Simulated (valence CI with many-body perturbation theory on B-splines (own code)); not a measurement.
# Valence orbitals of At44+

Computed by configuration interaction combined with many-body perturbation theory (CI+MBPT): five valence electrons over a frozen Dirac-Fock core [Kr], a basis of 7 s, 7 p, 8 d, 6 f, 4 g, 1 h functions for each j, with the one-electron correlation potential Σ1, the two-electron term Σ2, the three-electron term Σ3, Breit, model QED; selected CI, second order for the rest (own B-spline code, finite nucleus).

No measured spectrum was set against this ion. As an estimate, large intervals hold to a few tenths of a per cent, small ones and those within an open d or f shell to about a per cent. Only levels of the ground parity were solved; by the run's estimate the other parity begins above the list, which can be wrong where configurations are misplaced.

These are the spectroscopic orbitals of the CI (the correlating ones are not listed), shaped by the core and the other valence electrons. h is the expectation value of the core's Dirac-Fock operator, without the valence repulsion; Σ1 is computed up to l = 3 at one energy for each symmetry, that of its lowest orbital but kept below the first core excitation, so for empty shells it is not the orbital's own correlation shift; Breit and QED include the response of the core.

| Orbital | h (hartree) | Σ1 (cm⁻¹) | Breit (cm⁻¹) | QED (cm⁻¹) | ⟨r⟩ (bohr) |
| --- | --- | --- | --- | --- | --- |
| 5s1/2 | -65.708 | -11966 | 8945 | 6814 | 0.5870 |
| 6s1/2 | -42.967 | -4810 | 4762 | 3683 | 0.8967 |
| 7s1/2 | -30.321 | -2517 | 2771 | 2187 | 1.275 |
| 5p1/2 | -63.344 | -12227 | 13703 | 473 | 0.5911 |
| 6p1/2 | -41.683 | -5059 | 7469 | 266 | 0.9065 |
| 7p1/2 | -29.546 | -2687 | 4391 | 162 | 1.291 |
| 5p3/2 | -60.199 | -10338 | 7486 | 960 | 0.6246 |
| 6p3/2 | -40.002 | -4469 | 4170 | 540 | 0.9462 |
| 7p3/2 | -28.54 | -2418 | 2786 | 328 | 1.338 |
| 4d3/2 | -94.637 | -24234 | 14894 | -1261 | 0.3452 |
| 5d3/2 | -56.562 | -11608 | 6496 | -449 | 0.6203 |
| 6d3/2 | -38.016 | -5333 | 3518 | -234 | 0.9576 |
| 4d5/2 | -93.131 | -23098 | 9164 | -485 | 0.3521 |
| 5d5/2 | -55.89 | -11351 | 4083 | -124 | 0.6286 |
| 6d5/2 | -37.649 | -5193 | 2230 | -60.0 | 0.9677 |
| 4f5/2 | -84.233 | -48453 | 4666 | -1151 | 0.3220 |
| 5f5/2 | -52.06 | -11289 | 2151 | -421 | 0.6143 |
| 4f7/2 | -83.805 | -41711 | 1147 | -843 | 0.3248 |
| 5f7/2 | -51.86 | -10842 | 674 | -287 | 0.6173 |
| 5g7/2 | -49.023 |  | -108 | -196 | 0.5738 |
| 5g9/2 | -48.952 |  | -478 | -141 | 0.5753 |

Among the shells of the start configuration 4d5, Σ1 is largest in size for 4d3/2, where it is 0.12 % of h.

Lowest root of each symmetry, sizes in configuration state functions:

```tsv
J	Parity	Roots	Reference	Variational	Second order	Change by selected CI (cm⁻¹)	Change by second order (cm⁻¹)
1/2	even	4	77	21709	180960	-10676	-24
3/2	even	7	141	25831	419196	-9579	-70
5/2	even	10	183	27014	547525	-9408	-116
7/2	even	7	192	24882	626653	-9376	-202
9/2	even	5	181	24775	671805	-9911	-215
11/2	even	3	150	24892	496299	-9572	-75
13/2	even	1	112	20261	402602	-9647	-31
```

Run time: the run behind this took 6.8 min on one thread of Intel Xeon Platinum 8259CL (Skylake/Cascade Lake). The host was shared with other jobs, which can slow a run.
